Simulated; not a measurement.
Values are calculated unless marked as measured or tabulated.
Question: These are the eigenvalues of the occupied orbitals of an atom or ion with whole-number occupations (eV). Code: a radial shooting solver on a logarithmic mesh with Libxc functionals. Model: scalar-relativistic Kohn-Sham, SOGGA, spin-unpolarised, spherical densities, point nucleus.

1s: -107104.7
2s: -19785.06
2p: -16610.78
3s: -4945.135
3p: -4056.668
3d: -3248.195
4s: -1240.000
4p: -949.5291
4d: -644.4812
4f: -316.2091
5s: -278.1462
5p: -190.4568
5d: -95.4653
6s: -55.8198
6p: -34.9576
7p: -10.8249

Which element is it, and in what charge state? The configuration may be excited.

Answer: Z = 89, actinium, charge +2: Ac2+ in [Rn] 7p1. The list shows which subshells hold electrons but not how many an open one holds; the 1s level, -3936 hartree, gives Z - s = 88.7 by -(Z - s)^2/2, which with screening and relativity narrows Z to a few neighbours, and the depths of the outer levels then fix element, charge and occupations together.

Timing: the calculation behind this needed 0.26 s of wall time on one thread (processor not recorded).
